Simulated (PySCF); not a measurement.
Computed with PBE-D3(BJ)/def2-TZVPD // PBE0-D3(BJ)/def2-TZVPD (PySCF). Gas-phase values, no solvent. 

Reference species (SMILES): `[C-]#[N+][B-][SiH3]` (lower triplet) (charge -1, multiplicity 3).

The highest occupied spin orbital is 0.92 eV.

Changed species: `[B-](C#C)[SiH3]` (lower triplet) (X = ethynyl, multiplicity 3; the reference has X = isocyano, multiplicity 3).

What does the change do to the highest occupied spin orbital?

the highest occupied spin orbital rises by 0.26 eV, to 1.18 eV. In both anions this level lies above zero, as is common for anions with PBE because of self-interaction error. The electron is formally unbound at this level and is held by the finite basis, so the values depend on the basis and are not detachment energies.
